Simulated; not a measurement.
Values are calculated unless marked as measured or tabulated.
Species: the dysprosium ion Dy3+. Configuration: [Xe] 4f9 (the NIST ground configuration). Level of theory: Dirac Kohn-Sham, XLYP, spin-unpolarised, spherical densities, finite nucleus; open shells are shared between the two j in proportion to 2j + 1; Fermi nuclear charge, rms radius 5.2218 fm (a radial shooting solver on a logarithmic mesh with Libxc functionals).

Spin-orbit splittings of the eigenvalues, e(l+1/2) - e(l-1/2), with zeta = 2 splitting/(2l+1) and mean radii in bohr:

2p: occ. 6; splitting (eV) 800.5; zeta (eV) 533.7; <r> j=l-1/2 0.07437; <r> j=l+1/2 0.08143
3p: occ. 6; splitting (eV) 166.2; zeta (eV) 110.8; <r> j=l-1/2 0.2238; <r> j=l+1/2 0.2372
3d: occ. 10; splitting (eV) 36.29; zeta (eV) 14.52; <r> j=l-1/2 0.2096; <r> j=l+1/2 0.2138
4p: occ. 6; splitting (eV) 37.29; zeta (eV) 24.86; <r> j=l-1/2 0.5396; <r> j=l+1/2 0.5701
4d: occ. 10; splitting (eV) 6.775; zeta (eV) 2.710; <r> j=l-1/2 0.6016; <r> j=l+1/2 0.6123
4f: occ. 9; splitting (eV) 0.9474; zeta (eV) 0.2707; <r> j=l-1/2 0.8004; <r> j=l+1/2 0.8124
5p: occ. 6; splitting (eV) 5.166; zeta (eV) 3.444; <r> j=l-1/2 1.419; <r> j=l+1/2 1.511
5d: occ. 0; splitting (eV) 0.4652; zeta (eV) 0.1861; <r> j=l-1/2 2.131; <r> j=l+1/2 2.171

The calculation behind this took 0.16 s of wall time on one thread of Arm Neoverse V2. The host was shared, so the time is rough.
